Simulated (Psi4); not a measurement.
## MP2, SCS-MP2 and SOS-MP2 from spin components

System: C4H7, charge -1, singlet, geometry from GFN2-xTB (a gas-phase anion, which may not be bound at this level). Level: Psi4 with MP2/6-31G. Sums are taken with unrounded values, so a last digit can differ.

The Psi4 input:
```
memory 2 GB

molecule {
-1 1
  C     0.00517132    1.09925244   -0.34269289
  C    -0.00709196   -1.01871233   -0.00830742
  C    -1.07652487    0.07011928    0.08516265
  C     1.07848492    0.05524076    0.06995662
  H     0.01625217    1.98354431    0.36244730
  H    -0.01744288   -1.52642944   -0.97846478
  H    -0.00686701   -1.79084704    0.77907723
  H    -1.49140270    0.13217959    1.11834808
  H    -1.94429847   -0.05926635   -0.58796451
  H     1.50871792    0.11146630    1.09717884
  H     1.93480455   -0.08604828   -0.61533597
}

set basis 6-31g

energy('mp2')
print_variables()
```

It gave an SCF energy of -155.309744 Eh, a same-spin correlation energy of -0.081255 Eh and an opposite-spin one of -0.288239 Eh.

**Question.** Work out the MP2, SCS-MP2 (6/5 and 1/3) and SOS-MP2 (1.3 and 0) correlation and total energies.

**Answer.** MP2: -0.288239 + (-0.081255) = -0.369495 Eh, total -155.679238 Eh, as the program printed. SCS-MP2: 1.2 × (-0.288239) + (-0.081255)/3 = -0.372972 Eh, total -155.682716 Eh. SOS-MP2: 1.3 × (-0.288239) = -0.374711 Eh, total -155.684455 Eh. Opposite spins carry 78 % of the MP2 correlation; same-spin pairs are already kept apart by exchange.
